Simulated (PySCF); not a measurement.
Finite-field polarisability of Ge²⁺ (germanium, charge +2)

[Ar] 3d10 4s2, closed-shell 1S. Computed with PySCF 2.14 in aug-cc-pVTZ-DK, with scalar relativity by spin-free X2C-1e. Frozen: [Ar] 3d10. Energy changes in a uniform field (μhartree):

```tsv
axis	F (au)	HF	MP2	CCSD	CCSD(T)
x	0.0041	-100.357	-97.741	-96.041	-96.041
x	0.0082	-401.451	-390.992	-384.205	-384.205
```

Problem. Derive α along x at CCSD(T) from the two fields.

Solution. With ΔE = −αF²/2 − γF⁴/24, α = −(16 ΔE(F) − ΔE(2F))/(6F²) = 11.43 bohr³.

Problem. And the mean polarisability at each level?

Solution. HF 11.94, MP2 11.63, CCSD 11.43, CCSD(T) 11.43 bohr³.
